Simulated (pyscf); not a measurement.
PySCF, gas phase, ωB97X-D3(BJ)/def2-SVP geometries.

### Question
Estimate by transition-state theory (the high-pressure limit) the rate constant of O=MoH(Cl)(Cl)–Cl → HO–Mo(Cl)(Cl)–Cl [singlet] (singlet surface; H–Mo broken, H–O formed) at 600 K, with ωB97M-D3(BJ)/def2-TZVP energies (ideal gas, 1 atm, RRHO with modes under 100 cm⁻¹ raised to 100, one conformer, R ln 2 for chiral ones without a mode under 150 cm⁻¹; no tunnelling).

### Answer
The electronic barrier is 36.7 kcal/mol and the thermal terms add -1.9, so ΔG‡ = 34.8 kcal/mol. With k_BT/h = 1.25e+13 s⁻¹ and RT = 1.192 kcal/mol, k = 2.6e+00 s⁻¹; this is the high-pressure limit, and fall-off at finite pressure can only lower it. Wigner's tunnelling factor for 1499i cm⁻¹ would be 1.54, likely too low at so high a frequency. A shift of 1 kcal/mol in the barrier changes k by a factor 2.3. The other spin state of HO–Mo(Cl)(Cl)–Cl [singlet] is not in these data. This is the saddle that the search found; another between the same sides may lie lower. Elements past Kr carry the def2 core potentials, without spin-orbit coupling.
